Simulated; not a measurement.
Input (B3LYP-D3(BJ)/def2-TZVP):

Input:
```yaml
crystal:
  periodic: [false, false, false]
  atoms:
    - {symbol: N, position_ang: [0.30253959, 0.38331969, 0.41493836]}
    - {symbol: H, position_ang: [-0.31798079, -0.44116098, 0.28484677]}
    - {symbol: H, position_ang: [-0.14763386, 1.18713332, -0.00740082]}
    - {symbol: H, position_ang: [1.16712522, 0.20962552, -0.08453658]}
    - {symbol: H, position_ang: [-1.03888169, -1.34399016, -0.59596830]}
basis:
  gaussian:
    orbitals: def2-TZVP
hamiltonian:
  xc: b3lyp
  dispersion: d3bj
magnetization: {spin_polarized: true, initial_magnetization: 1}
relax: {f_tol: 0.002, max_steps: 150}
```

End of the output:

```
these checks for a lower state are left out or cut short: starts, cluster_reference, orbital_swaps, neighbouring_geometries, increment
integrals: 0.01 GiB planned
331 factors; their error is unknown
mean field: 0.11 GiB planned
mean field -1553.45756497 eV, -57.0885125414 hartree, gradient 7.7e-6 eV, S^2 0.752190; 0 other end points of the search recorded, 0 dependent functions left out
the calculation of the forces begins
reference -1553.45773649 eV, -57.0885188445 hartree; 6, 5 occupied and 49, 50 virtual orbitals, 331 factors
relax step  12: F+E_penalty+E_count = -1553.51433041 eV  Δ(F+E_penalty+E_count) = +1.234e-3 eV  max|allowed force component| = 2.203e-1 eV/Å  Δτ_max = 0.0068 Å  (29 SCF iters, rejected (line search))
these checks for a lower state are left out or cut short: starts, cluster_reference, orbital_swaps, neighbouring_geometries, increment
integrals: 0.01 GiB planned
331 factors; their error is unknown
mean field: 0.11 GiB planned
mean field evaluation 96: about -1553.4588 eV, gradient 2.9e-4 eV
mean field -1553.45878593 eV, -57.0885574109 hartree, gradient 1.2e-5 eV, S^2 0.752201; 0 other end points of the search recorded, 0 dependent functions left out
the calculation of the forces begins
reference -1553.45895720 eV, -57.0885637049 hartree; 6, 5 occupied and 49, 50 virtual orbitals, 331 factors
relax step  13: F+E_penalty+E_count = -1553.51557243 eV  Δ(F+E_penalty+E_count) = -8.303e-6 eV  max|allowed force component| = 2.244e-4 eV/Å  Δτ_max = 0.0032 Å  (23 SCF iters, accepted)
integrals: 0.01 GiB planned
331 factors; their error is unknown
mean field: 0.11 GiB planned
mean field -1553.45878593 eV, -57.0885574109 hartree, gradient 1.4e-5 eV, S^2 0.752201; 1 other end points of the search recorded, 0 dependent functions left out
the calculation of the forces begins
reference -1553.45895720 eV, -57.0885637049 hartree; 6, 5 occupied and 49, 50 virtual orbitals, 331 factors
Total energy: -1553.51574370 eV, -57.0906505702 hartree
Atom 0 at     0.370956     0.476786     0.397086 Å, force     0.000126     0.000160     0.000090 eV/Å
Atom 1 at    -0.092807    -0.194776     0.996649 Å, force     0.000072     0.000081     0.000170 eV/Å
Atom 2 at    -0.333923     0.949253    -0.155604 Å, force    -0.000120    -0.000030    -0.000016 eV/Å
Atom 3 at     0.982446    -0.028441    -0.232493 Å, force     0.000003    -0.000121    -0.000020 eV/Å
Atom 4 at    -0.961503    -1.207895    -0.993759 Å, force    -0.000081    -0.000090    -0.000224 eV/Å
Dipole moment:    -0.105428    -0.133264    -0.110404 e Å
```
